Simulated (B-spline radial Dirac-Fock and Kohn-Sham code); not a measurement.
## Compton profile of Md⁴²⁺

System: the Md⁴²⁺ ion in the configuration [Kr] 4d10 4f13.

Model: the impulse approximation on Dirac-Fock densities. Program: a radial atomic solver. pz is in atomic units of momentum; subshell profiles are per electron, for a selection of subshells; open shells are spread over both j values by their weights.

```
 pz   J total   J 2p1/2   J 3p3/2   J 4f5/2   J 4f7/2
  0     2.213    0.0109    0.0335    0.0375    0.0380
0.8     2.206    0.0109    0.0335    0.0375    0.0380
  1     2.202    0.0109    0.0335    0.0375    0.0380
1.2     2.197    0.0109    0.0335    0.0375    0.0380
1.4     2.191    0.0109    0.0335    0.0375    0.0380
1.6     2.184    0.0109    0.0335    0.0375    0.0380
1.8     2.176    0.0109    0.0335    0.0375    0.0380
  2     2.167    0.0109    0.0335    0.0375    0.0380
2.5     2.140    0.0109    0.0335    0.0375    0.0380
  3     2.107    0.0109    0.0334    0.0375    0.0380
  4     2.017    0.0109    0.0331    0.0374    0.0379
  5     1.898    0.0109    0.0325    0.0371    0.0376
  7     1.595    0.0109    0.0302    0.0350    0.0354
 10     1.113    0.0108    0.0240    0.0269    0.0269
 15    0.5965    0.0105    0.0117    0.0115    0.0111
 20    0.3502   0.00989   0.00424   0.00387   0.00365
 30    0.1458   0.00786   0.00150  0.000410  0.000369
 40   0.07192   0.00553   0.00136  5.26e-05  4.51e-05
 60   0.02424   0.00230  0.000502  1.75e-06  1.35e-06
100  0.006097  0.000408  4.61e-05    < 1e-6    < 1e-6
```

J(0) = 2.213. The 4d5/2 subshell gives the largest part, 14 %.

Mean momentum ⟨p⟩ by subshell (a.u.): 1s1/2 135, 2s1/2 47.9, 2p1/2 61.5, 2p3/2 46.2, 3s1/2 23.3, 3p1/2 27.7, 3p3/2 23.1, 3d3/2 27.7, 3d5/2 26.5, 4s1/2 12.8, 4p1/2 14.4, 4p3/2 12.7, 4d3/2 14.3, 4d5/2 13.8, 4f5/2 15.4, 4f7/2 15.2.

Values without a named source are computed, but for edge energies of neutral atoms, which are taken from tables.
